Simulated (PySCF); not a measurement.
Level of theory: B3LYP-D3(BJ)/def2-TZVP // r2SCAN-D4/def2-SVP (PySCF 2.14.0). All species are isolated molecules in the gas phase. B3LYP has the VWN-RPA correlation part, as in Gaussian. 

Reference species: [W(CH3)6] (neutral, multiplicity 1).

```
Item                                                            Value
------------------------------------------------------------  -------
coordination number                                                 6
mean distance from the central atom to its bonded neighbours  2.162 Å
```

Changed species: [W(F)6] (0 of 6 F replaced by CH3; the reference has 6 of 6 F replaced by CH3).

**Question.** Give the shifts of the coordination number and mean distance from the central atom to its bonded neighbours.

**Answer.** the coordination number is nearly the same; the mean distance from the central atom to its bonded neighbours drops by 0.314 Å, to 1.848 Å.
